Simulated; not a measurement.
Final energies of [GeH]+ in kcal/mol relative to the state "singlet", each level at its own relaxed geometry (unnamed code in def2-TZVP; correlated levels with the program's default frozen cores; open shells unrestricted; singlets unrestricted at PBE, unrestricted at r2SCAN, unrestricted at B3LYP (VWN5), unrestricted at PBE0, unrestricted at CCSD(T)). An optimiser finds the nearest stationary point, so a lower structure may exist.

The multiplicity alone is fixed; the levels may sit in different spatial states of the open shells.

CCSD(T) started from a stationary point reached with PBE0/def2-TZVP, and so inherits that basin.

The structure taken as zero, at frozen-core CCSD(T)/def2-TZVP:

```xyz
2

Ge     0.0734    -0.0511    -0.7846
H     -0.0734     0.0511     0.7846
```
Charge +1, spin multiplicity 1.

```tsv
state	ends at CCSD(T) as	PBE	r2SCAN	B3LYP (VWN5)	PBE0	CCSD(T)
triplet	bonds of the start (C∞v)	51.8	47.5	54.2	50.7	[?]
singlet	bonds of the start (C∞v)	0.0	0.0	0.0	0.0	0.0
```

Estimate the withheld CCSD(T) energies.


- triplet, CCSD(T): 53.0
